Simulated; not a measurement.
Bond length: PBE against PBE0 for 7 species with O–H bonds (Å; each level at its own relaxed geometries; where no basis is named, def2-TZVP; DFT functionals carry a dispersion term only where D3 is named).

```tsv
species	quantity	PBE
H6O2Si2 (SMILES O[SiH2][SiH2]O), singlet	mean O–H bond	0.970
Al2H4O2 (SMILES [OH][AlH][O][AlH2]), singlet	mean O–H bond	0.967
[BH4O3]+ (SMILES OB(O)[OH2+]), singlet	mean O–H bond	0.977
CH8OSi2 (SMILES OC[SiH2][SiH3]), singlet	mean O–H bond	0.973
[C2H7OSi]+, singlet	mean O–H bond	0.975
H2O3Si3, bonds 1 H–O, 1 H–Si, 5 O–Si, 3 Si–Si (C1), singlet	mean O–H bond	0.972
Ge(CH3)3(OH), singlet	mean O–H bond	0.971
```

Predict the sign and size of the difference between PBE and PBE0 for these rows.

Over these rows PBE lies above PBE0 in 7 and below it in 0. Mean signed difference +0.012 Å (median +0.012), mean absolute 0.012 Å. Range: +0.011 (H6O2Si2 (SMILES O[SiH2][SiH2]O), singlet) to +0.012 (Al2H4O2 (SMILES [OH][AlH][O][AlH2]), singlet); nearest: H6O2Si2 (SMILES O[SiH2][SiH2]O), singlet; [BH4O3]+ (SMILES OB(O)[OH2+]), singlet.

```csv
species,quantity,PBE,PBE0,PBE − PBE0
"H6O2Si2 (SMILES O[SiH2][SiH2]O), singlet",mean O–H bond,0.970,0.958,+0.011
"[BH4O3]+ (SMILES OB(O)[OH2+]), singlet",mean O–H bond,0.977,0.966,+0.011
"Al2H4O2 (SMILES [OH][AlH][O][AlH2]), singlet",mean O–H bond,0.967,0.955,+0.012
"CH8OSi2 (SMILES OC[SiH2][SiH3]), singlet",mean O–H bond,0.973,0.961,+0.012
"[C2H7OSi]+, singlet",mean O–H bond,0.975,0.963,+0.012
"H2O3Si3, bonds 1 H–O, 1 H–Si, 5 O–Si, 3 Si–Si (C1), singlet",mean O–H bond,0.972,0.961,+0.012
"Ge(CH3)3(OH), singlet",mean O–H bond,0.971,0.959,+0.012
```

PBE0 is itself an approximate functional, so these are differences between two approximations. How the rows were picked: each rests on the lowest structure that PBE0 found for a species, here main-group singlets alone whose bonds of this kind lie within 0.06 Å of each other, and only if it has the bonds drawn (isomer and cluster sets apart). 94 such values of this class stand on points that pass the checks (modes over 15 cm⁻¹, clear bonding, no singlet with degenerate open orbitals and, where defined, T1 under 0.022 for singlets or 0.03 for open shells and <S²> within 0.1 of the pure value); species with a large T1 in CCSD(T) are not taken. For 87 of them PBE reaches like points (same bonds, angles within 12°, torsions within 30°, angle sums at three-coordinate atoms within 8°) that pass too; the other 7 are left out, so the spread may be understated. These 7, one a species, are a random draw from those not tabulated elsewhere. Differences are taken before rounding.
